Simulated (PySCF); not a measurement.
## Identify the compound

Molecular formula: C₆H₁₁P. Simulated spectra:

¹H NMR (400 MHz, computed): δ 2.27 (m, 2H), 1.82 (t, 1H), 1.63 (m, 6H), 0.04 (m, 2H).

¹³C{¹H} NMR (computed): δ 85.9 (C), 80.0 (CH), 32.8 (CH2), 14.4 (CH3), 4.9 (CH2).

Theoretical values (PySCF 2.14.0 with density-fitted response routines): shielding tensors at PBE0/pcSseg-1 (GIAO), GFN2-xTB structure. No solvent model, single conformer, rapidly exchanging positions averaged, non-relativistic.

Chemical shifts δ = σref − σ; TMS for ¹H and ¹³C, all at this level.

Task: Which candidate is it?
A. CCC(C)(C)C#P
B. C1CP(C2CC2)C1
C. C#CCP(=C)(C)C

Result: C. 

- 5 carbon signals for 6 carbons: some carbons are equivalent by symmetry or fast rotation.
- Carbon types of the structure: 1 × C, 1 × CH, 2 × CH2, 2 × CH3, which accounts for all hydrogens.
- δC 85.9: alkyne carbon; sp carbons lie upfield of alkene carbons because the cylindrical π system leaves one tensor component strongly shielded.
- δC 80.0: terminal alkyne carbon; sp carbons lie upfield of alkene carbons because the cylindrical π system leaves one tensor component strongly shielded.
- δC 32.8: propargylic sp3 CH2 bonded to P.
- δC 14.4: methyl carbon bonded to P.
- δH 1.82: hydrogen on a terminal alkyne carbon; it lies on the axis of the triple bond, in its shielding cone.

The others: C1CP(C2CC2)C1 would give 4 carbon signals, not 5; CCC(C)(C)C#P would give 3 signals for carbon-bound and other non-exchanging H, not 4.

Splittings by ³¹P in the carbon and heteronuclear signals aren't shown, as no couplings were computed. Shifts are as computed. Against solution values, carbons near 30 ppm lie about +3 ppm off and those near 130 ppm about +5 ppm. Of 1211 compounds with measured shifts, 218 miss one by over three times the rms of a fit or turn the order of signals round; such compounds aren't used in these exercises. No couplings were computed; multiplicities are counted from neighbouring protons, with m where these are inequivalent, close in shift, in a saturated or five-membered ring or joined by F or P, and br s for small geminal =CH2 splittings.

Timing: 3 timed runs behind this (PBE0/pcSseg-1 NMR shielding; inputs of 18 atoms) took 19 to 80 s of wall time each, on one thread (processor not recorded).
